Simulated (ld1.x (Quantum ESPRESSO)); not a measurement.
## iron (Fe): TM pseudisation with LDA (PZ), scalar-relativistic reference atom.

ld1.x (Quantum ESPRESSO) 7.5 input, shortened:

```
&input
   title='Fe', zed=26., rel=1, dft='PZ', iswitch=3,
   config='[Ar] 3d6 4s1 4p0'
 /
 &inputp
   pseudotype=2, tm=.true., lloc=2,
   nlcc=.true., new_core_ps=.true., rcore=0.50
 /
3
3S  1  0   2.00   0.00  1.05  1.05  0.0
3P  2  1   6.00   0.00  1.05  1.05  0.0
3D  3  2   6.00   0.00  0.90  0.90  0.0
 &test
   configts(1)='3s2 3p6 3d6 4s1 4p0'
 /
```

Occupied shells without a wave of their own: 4s. They enter only through the test configuration that unscreens the potential, and ld1.x also counts them in the model core charge.

All-electron outer shells of the reference configuration (LDA (PZ), scalar-relativistic, ld1.x):

```json
{"shell": "2p", "level (eV)": "-706.50", "outermost node (bohr)": "–", "outermost maximum (bohr)": "0.18"}
{"shell": "3s", "level (eV)": "-102.12", "outermost node (bohr)": "0.33", "outermost maximum (bohr)": "0.70"}
{"shell": "3p", "level (eV)": "-68.54", "outermost node (bohr)": "0.30", "outermost maximum (bohr)": "0.72"}
{"shell": "3d", "level (eV)": "-16.27", "outermost node (bohr)": "–", "outermost maximum (bohr)": "0.71"}
{"shell": "4s", "level (eV)": "-12.63", "outermost node (bohr)": "1.00", "outermost maximum (bohr)": "2.26"}
{"shell": "4p", "level (eV)": "-7.55", "outermost node (bohr)": "1.09", "outermost maximum (bohr)": "2.80"}
```

Problem. Does this generation succeed?

Solution. No. ld1.x (Quantum ESPRESSO) 7.5 stopped with "run_pseudo: Errors in PS-KS equation": the pseudo-atom solver did not find the valence states with the expected number of nodes, which is the usual sign of a ghost state. Before that it printed "Warning: n=2, l=0 expected 1 nodes, found 2".

Timing: the calculation behind this lasted 0.46 s of wall time on one thread (processor not recorded).
